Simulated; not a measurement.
Species: Yb V. Configuration: [Kr] 4d10 4f12 5s2 5p5 5d1 (not the ground configuration). Method: Dirac Kohn-Sham, revPBE, spin-unpolarised, spherical densities, finite nucleus; open shells are shared between the two j in proportion to 2j + 1; Fermi nuclear charge, rms radius 5.3108 fm; computed with a radial shooting solver on a logarithmic mesh with Libxc functionals.

Unscreened Slater integrals over Kohn-Sham orbitals (eV). Large and small components are both included.

\begin{tabular}{lr}
integral & value \\ \hline
F0(5d5/2,5d5/2) & 13.454 \\
F2(5d5/2,5d5/2) & 7.1414 \\
F4(5d5/2,5d5/2) & 4.7665 \\
F0(5d5/2,5d3/2) & 13.584 \\
F2(5d5/2,5d3/2) & 7.2050 \\
G2(5d5/2,5d3/2) & 7.2001 \\
G4(5d5/2,5d3/2) & 4.8054 \\
F0(5d5/2,4f7/2) & 17.046 \\
F2(5d5/2,4f7/2) & 4.3348 \\
F4(5d5/2,4f7/2) & 2.1198 \\
G1(5d5/2,4f7/2) & 1.8813 \\
G3(5d5/2,4f7/2) & 1.5940 \\
G5(5d5/2,4f7/2) & 1.2314 \\
F0(5d5/2,4f5/2) & 17.073 \\
F2(5d5/2,4f5/2) & 4.2779 \\
F4(5d5/2,4f5/2) & 2.0789 \\
G1(5d5/2,4f5/2) & 1.8102 \\
G3(5d5/2,4f5/2) & 1.5466 \\
G5(5d5/2,4f5/2) & 1.1976 \\
F0(5d3/2,5d3/2) & 13.718 \\
F2(5d3/2,5d3/2) & 7.2764 \\
F0(5d3/2,4f7/2) & 17.348 \\
F2(5d3/2,4f7/2) & 4.5018 \\
G3(5d3/2,4f7/2) & 1.6853 \\
G5(5d3/2,4f7/2) & 1.2980 \\
F0(5d3/2,4f5/2) & 17.377 \\
F2(5d3/2,4f5/2) & 4.4436 \\
G1(5d3/2,4f5/2) & 1.9386 \\
G3(5d3/2,4f5/2) & 1.6384 \\
F0(4f7/2,4f7/2) & 36.138 \\
F2(4f7/2,4f7/2) & 17.214 \\
F4(4f7/2,4f7/2) & 10.806 \\
F6(4f7/2,4f7/2) & 7.7755 \\
F0(4f7/2,4f5/2) & 36.393 \\
F2(4f7/2,4f5/2) & 17.342 \\
F4(4f7/2,4f5/2) & 10.888 \\
G2(4f7/2,4f5/2) & 17.288 \\
G4(4f7/2,4f5/2) & 10.856 \\
G6(4f7/2,4f5/2) & 7.8124 \\
F0(4f5/2,4f5/2) & 36.654 \\
F2(4f5/2,4f5/2) & 17.475 \\
F4(4f5/2,4f5/2) & 10.974 \\
\end{tabular}

The run behind this took 0.15 s (wall time) on one thread (processor not recorded).
